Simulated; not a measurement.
## Tl(CN)3 in a box, plane waves

DFT PBE, spin-orbit coupling, plane waves, PAW, molecule in a box. The geometry was relaxed with Gaussian bases (PBE0; Tl def2-SVP with ECP60, C def2-SVP, N def2-SVP).

```yaml
crystal:
  lattice:
    - [13.93, 0.0, 0.0]
    - [0.0, 9.0, 0.0]
    - [0.0, 0.0, 14.69]
  atoms:
    - { symbol: Tl, position: [0.44116583, 0.5, 0.50000408] }
    - { symbol: C, position: [0.36473367, 0.5, 0.6253111] }
    - { symbol: "N", position: [0.32304379, 0.5, 0.69367733] }
    - { symbol: C, position: [0.36473367, 0.5, 0.37469775] }
    - { symbol: "N", position: [0.32304379, 0.5, 0.30633084] }
    - { symbol: C, position: [0.59379541, 0.5, 0.50000408] }
    - { symbol: "N", position: [0.67707394, 0.5, 0.50000408] }
basis:
  ecutwfc: 420
  ecutrho_ratio: 4
kpoints:
  mp_grid: { grid: [1, 1, 1] }
hamiltonian:
  xc: pbe
scf:
  occupations: { method: gaussian, width: 0.01 }
output:
  forces: true
  eigenvalues: true
  populations: true
  write_density: true
  write_potential: true
  elf: true
  volumetric_format: npy
magnetization:
  noncollinear: true
  spin_orbit: true
```

Command:
```sh
dft run input.yaml --threads 2 --pin off --max-ram 5120MiB --backend cpu --events-out ev --progress --plain --runs-dir out
```
It took 22 s on 2 threads of Arm Neoverse V1 (shared host), peak memory 2.3 GiB.

(1) How does the SCF go?

(2) Which levels lie next to the highest filled one (eV, counted from it)?

(3) What forces are left at this geometry, relaxed with Gaussian bases (eV/Å)?

The forces come from the other functional as well as from the basis.

Answers

(1) 
```
SCF iter   1: F=—  HF=-13386.325268 eV  |F-HF|=—  |Δ(HF+E_count)|=         —  Δρ=3.10e-2
preconditioner: auto → Resta (q_TF=auto, 1.441 Å⁻¹)  ε∞=1.2  [insulator: Δε(μ)=6.439 eV  Ē_g=10.129 eV  σ=0.010 eV  W_gap=1.00  n_
spin=Noncollinear: Resta preconditioning applied to the charge; magnetization (m_x, m_y, m_z) channels mix plain (no charge-respon
SCF iter   2: F=—  HF=-13379.577709 eV  |F-HF|=—  |Δ(HF+E_count)|=    6.75e0  Δρ=1.76e-2
SCF iter   3: F=—  HF=-13378.421801 eV  |F-HF|=—  |Δ(HF+E_count)|=    1.16e0  Δρ=8.25e-3
...
SCF iter   6: F=—  HF=-13378.186236 eV  |F-HF|=—  |Δ(HF+E_count)|=   1.95e-3  Δρ=1.31e-4
SCF iter   7: F=—  HF=-13378.186262 eV  |F-HF|=—  |Δ(HF+E_count)|=   2.59e-5  Δρ=1.01e-4
SCF iter   8: F=—  HF=-13378.186239 eV  |F-HF|=—  |Δ(HF+E_count)|=   2.35e-5  Δρ=2.66e-5
SCF iter   9: F=—  HF=-13378.186251 eV  |F-HF|=—  |Δ(HF+E_count)|=   1.18e-5  Δρ=8.36e-6
SCF iter  10: F=-13378.186250 eV  HF=-13378.186250 eV  |F-HF|=5.53e-8  |Δ(HF+E_count)|=   1.48e-7  Δρ=1.94e-6
```

(2) Filled: -0.50, -0.50, -0.48, -0.48, -0.46, -0.46, -0.04, -0.04, 0.00, 0.00. Empty: 4.23, 4.23, 5.17, 5.17, 6.88, 6.88, 6.89, 6.89.

(3) 
```
Tl  -0.02  0.00  0.00
C    0.29  0.00 -0.49
N   -0.26  0.00  0.45
C    0.29  0.00  0.49
N   -0.26  0.00 -0.45
C   -0.56  0.00  0.00
N    0.53  0.00  0.00
```
